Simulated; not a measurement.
C₁₂H₁₄In₂ (relaxed from a model of (H2In-mu-Ph)2, whose bonding it doesn't keep). Charge 0, multiplicity 1. Geometry PBE-D4/def2-SVP.

```csv
atom,x (Å),y (Å),z (Å)
In1,1.389,0.867,-0.839
H2,2.859,0.006,-1.203
H3,0.647,2.156,-1.733
C4,0.856,0.778,1.326
C5,-0.295,1.458,1.806
C6,-0.554,1.579,3.179
C7,0.329,1.007,4.112
C8,1.471,0.324,3.670
C9,1.732,0.214,2.291
In10,-0.123,-1.683,0.731
H11,-1.485,-1.617,1.804
H12,1.295,-2.690,0.844
C13,-0.520,-0.995,-1.355
C14,-1.659,-0.196,-1.638
C15,-2.039,0.096,-2.956
C16,-1.277,-0.396,-4.030
C17,-0.142,-1.182,-3.784
C18,0.229,-1.480,-2.460
H19,-1.003,1.906,1.089
H20,-1.450,2.115,3.527
H21,0.123,1.095,5.190
H22,2.164,-0.126,4.398
H23,2.638,-0.318,1.959
H24,-2.265,0.205,-0.807
H25,-2.930,0.713,-3.150
H26,-1.569,-0.161,-5.065
H27,0.458,-1.567,-4.623
H28,1.118,-2.108,-2.282
```

In the def2 sets In takes a core potential, while STO-3G treats all electrons; there is no spin–orbit coupling. The restricted singlet is unstable towards broken spin symmetry in Hartree–Fock (as tested in another run); at HF/STO-3G this wasn't settled.

Q: Estimate the orbital energies around the gap (eV) with HF/STO-3G, PBE-D4/def2-SVP, r2SCAN-D4/def2-SVP, PBE0-D4/def2-SVP.

A: 
```csv
orbital,HF/STO-3G,PBE-D4/def2-SVP,r2SCAN-D4/def2-SVP,PBE0-D4/def2-SVP
HOMO−9,-11.21,-8.33,-8.69,-9.85
HOMO−8,-10.72,-8.29,-8.64,-9.80
HOMO−7,-8.86,-6.97,-7.26,-8.12
HOMO−6,-8.64,-6.85,-7.13,-7.99
HOMO−5,-8.53,-6.85,-7.12,-7.97
HOMO−4,-7.86,-6.60,-6.86,-7.73
HOMO−3,-7.86,-6.46,-6.67,-7.44
HOMO−2,-7.62,-6.37,-6.62,-7.43
HOMO−1,-7.52,-6.28,-6.53,-7.34
HOMO,-7.17,-5.94,-6.21,-7.11
LUMO,5.07,-2.23,-2.13,-1.47
LUMO+1,6.72,-1.68,-1.56,-0.81
LUMO+2,6.96,-1.51,-1.38,-0.61
LUMO+3,7.04,-1.46,-1.32,-0.57
LUMO+4,8.52,-0.90,-0.59,-0.15
LUMO+5,9.50,-0.21,0.12,0.62
```

Cost: 4 timed runs behind this (inputs of 28 atoms) needed 3.3 to 17 s of wall time each, on 4 threads of Arm Neoverse V1. Among them: PBE-D4/def2-SVP single point, 7.5 s; PBE0-D4/def2-SVP single point, 16 s; r2SCAN-D4/def2-SVP single point, 17 s. Launch command: `dft run in.yaml --threads 4 --pin off --events-out ev --progress --plain --max-ram 6963MiB`. The times give a sense of scale, and aren't a controlled comparison. The hosts were shared with other jobs. The program was a development build.
